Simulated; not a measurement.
`[CH3][SnH]([CH3])[SiH3]` + `BCI` → `[BH2][SnH]([CH3])[SiH3]` + `CCI`  (formal exchange of groups at the Sn–C bond)

Calculated with an electronic-structure code (gas phase, PBE0-D4/def2-TZVP geometries, no zero-point term in ΔE). CBS: MP2 limit from def2 TZ/QZ plus the TZ coupled-cluster correction, frozen cores. DFT in def2-TZVPP. def2 core potentials past Kr. For I, Sn outer-core shells are correlated without core-valence functions, which leaves a few kJ/mol of doubt a bond. Close contacts that the SMILES don't draw, and that count in the energies: I···B 2.50 Å in `BCI`.

`[CH3][SnH]([CH3])[SiH3]`:

```xyz
14

C     1.447   -1.477    0.376
Sn   -0.362   -0.465   -0.187
C    -0.013    0.614   -2.010
Si   -1.118    1.132    1.676
H     2.238   -0.750    0.561
H     1.760   -2.145   -0.427
H     1.288   -2.063    1.282
H    -1.582   -1.640   -0.470
H     0.318   -0.075   -2.788
H     0.759    1.368   -1.854
H    -0.927    1.108   -2.340
H    -2.373    1.840    1.299
H    -0.071    2.159    1.936
H    -1.364    0.395    2.946
```

`BCI`:

Cartesian coordinates in Å:
```
B -0.595 0.625 0.102
C 0.534 -0.410 0.334
I 0.194 -0.821 -1.783
H -1.729 0.307 0.300
H -0.309 1.742 -0.206
H 0.335 -1.346 0.847
H 1.571 -0.097 0.406
```

`[BH2][SnH]([CH3])[SiH3]`:

Cartesian coordinates in Å:
```
B -0.322 0.293 2.316
Sn 0.176 0.651 0.165
C -1.551 0.831 -1.107
Si 1.542 -1.374 -0.657
H -1.326 -0.278 2.624
H 0.434 0.614 3.183
H 1.155 2.041 -0.060
H -1.240 0.919 -2.147
H -2.183 -0.050 -0.997
H -2.124 1.716 -0.832
H 1.917 -1.197 -2.087
H 0.736 -2.620 -0.540
H 2.787 -1.549 0.138
```

`CCI`:

Z-matrix (Å, degrees):
```
C
C 1 1.507
H 1 1.091 2 111.5
H 1 1.095 2 109.4 3 119.5
H 1 1.091 2 111.5 3 -121.0
I 2 2.149 1 112.1 3 60.5
H 2 1.088 1 112.7 3 178.4
H 2 1.088 1 112.7 3 -57.4
```

```tsv
level	ΔE (eV)
PBE-D4	0.70
HF/def2-TZVPP	0.41
CCSD/def2-TZVPP	0.61
MP2/def2-QZVPP	0.75
SCS-MP2/def2-QZVPP	0.67
HF/CBS(def2)	0.42
MP2/CBS(def2)	0.75
CCSD/CBS(def2)	0.62
```

**Question.** What does CCSD(T)/CBS give? (An estimate is asked.)

**Answer.** The calculation gave: +0.68 eV. The listed levels differ from it by 0.02, -0.27, -0.07, 0.07, -0.01, -0.26, 0.07, -0.06 eV.

Largest T1 diagnostic among the species: 0.013.

In def2-TZVPP, CCSD(T) changes the Hartree–Fock value by +0.25 eV (the triples alone add +0.05 eV) and MP2 changes it by +0.32 eV. From PBE to PBE0 (25 % exact exchange), in def2-TZVPP and without D4, ΔE moves by −0.03 eV.

CCSD(T)/CBS has its own doubt, a few kJ/mol and more with outer-core shells, so smaller differences from it don't rank the levels.

Wall-clock times of runs on species here (7 to 14 atoms): PBE-D4/def2-TZVPP single point (4 runs), 1.4 to 2.5 s each on 2 to 4 threads, plus one NVIDIA H100 GPU for one of the runs; MP2/def2-QZVPP single point (4 runs), 3.5 to 24 s each on 2 to 4 threads, plus one NVIDIA H100 GPU for one of the runs; PBE0-D4/def2-TZVP relaxation (4 runs), 8.5 to 21 s each on 2 to 4 threads, plus one NVIDIA H100 GPU for one of the runs; PBE0-D4/def2-TZVP vibrational analysis (2 runs), 51 to 66 s each on 2 to 4 threads. They ran on various AMD EPYC, Arm Neoverse and Intel Xeon processors. The hosts and some GPUs were shared, so the times are rough. The program was a development build.
